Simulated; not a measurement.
Kinetic energies: the exact non-interacting value of the Kohn-Sham orbitals and orbital-free approximations, as 100 (|E| - |E exact|)/|E exact|, negative where the magnitude is too small. Species: Fr [Rn] 7s1; Mo [Kr] 4d5 5s1. Method: non-relativistic Kohn-Sham, exchange-only LDA, spin-polarised, spherical densities, point nucleus; computed with a radial shooting solver on a logarithmic mesh with Libxc functionals. Every spin shell is full or empty, so the densities are truly spherical. Functionals are evaluated on that one density, not self-consistently.

functional            Fr       Mo
exact (hartree)  22461.2  3969.33
Thomas-Fermi       -4.48    -5.58
von Weizsacker    -65.61   -56.00
TF + vW           +29.91   +38.42
TF + vW/9          -0.66    -0.69
TF + vW/5          +2.40    +3.22
LC94               +0.04    +0.07
APBEK              +0.06    +0.13
Perdew 92          -0.65    -0.68
Pearson            -0.80    -0.98
LKT               +15.41   +20.51
PG1               +12.00   +16.16
DePristo-Kress     -0.19    -0.07
Ernzerhof          -0.46    -0.38

Cost: of two timed runs behind this, the shorter needed 0.3 s of wall time and the longer 0.42 s, on one thread (processor not recorded).
